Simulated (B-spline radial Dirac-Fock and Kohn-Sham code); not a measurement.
Magnetic form factor of the 5d shell of Pu²⁴⁺

System: Pu²⁴⁺, configuration 1s2 2s2 2p6 3s2 3p6 3d10 4s2 4p6 4d10 4f14 5s2 5p6 5d2.

The run's input, task.json:

```json
{"items": [{
  "Z": 94,
  "q": 24,
  "cfg": [[1, 0, 2], [2, 0, 2], [2, 1, 6], [3, 0, 2], [3, 1, 6], [3, 2, 10], [4, 0, 2], [4, 1, 6], [4, 2, 10], [4, 3, 14], [5, 0, 2], [5, 1, 6], [5, 2, 2]],
  "A": 244,
  "rrms": 5.8948,
  "do": ["scatter"],
  "s": [0.0, 0.05, 0.1, 0.15, 0.2, 0.25, 0.3, 0.35, 0.4, 0.45, 0.5, 0.6, 0.7, 0.8, 0.9, 1.0, 1.1, 1.2, 1.4, 1.6, 1.8, 2.0, 2.5, 3.0, 3.5, 4.0, 5.0, 6.0],
  "pz": [0, 0.1, 0.14, 0.21, 0.3, 0.44, 0.63, 0.92, 1.3, 1.9, 2.8, 4.0, 5.8, 8.4, 12.0, 18.0, 25.0, 37.0, 53.0, 77.0, 110.0],
  "hv_scatter": [1000, 8047.8, 10000, 17479.3, 20000, 30000, 200000, 1000000]
}]}
```

Launch: `python xray_run.py task.json out`

Level of theory: Dirac-Fock densities; a radial atomic solver. ⟨j_K⟩ is the integral of the 5d radial density with the spherical Bessel function j_K(4πsr), s = sin θ/λ.

```
s (Å⁻¹)     ⟨j0⟩     ⟨j2⟩    ⟨j4⟩
      0   1.0000   0.0000  0.0000
   0.05   0.9889   0.0044  0.0000
    0.1   0.9561   0.0174  0.0001
   0.15   0.9034   0.0379  0.0005
    0.2   0.8337   0.0644  0.0016
   0.25   0.7507   0.0947  0.0036
    0.3   0.6584   0.1267  0.0071
   0.35   0.5612   0.1581  0.0122
    0.4   0.4635   0.1868  0.0193
   0.45   0.3691   0.2109  0.0282
    0.5   0.2813   0.2290  0.0389
    0.6   0.1350   0.2446  0.0641
    0.7   0.0355   0.2327  0.0909
    0.8  -0.0178   0.1988  0.1142
    0.9  -0.0340   0.1525  0.1299
      1  -0.0254   0.1034  0.1357
    1.1  -0.0046   0.0594  0.1311
    1.2   0.0186   0.0253  0.1180
    1.4   0.0502  -0.0086  0.0772
    1.6   0.0536  -0.0080  0.0361
```

Radial moments of the shell: ⟨r²⟩ = 0.6074, ⟨r⁴⟩ = 0.5131, ⟨r⁶⟩ = 0.5540 in powers of bohr.

Values without a named source are computed, but for edge energies of neutral atoms, which are taken from tables.
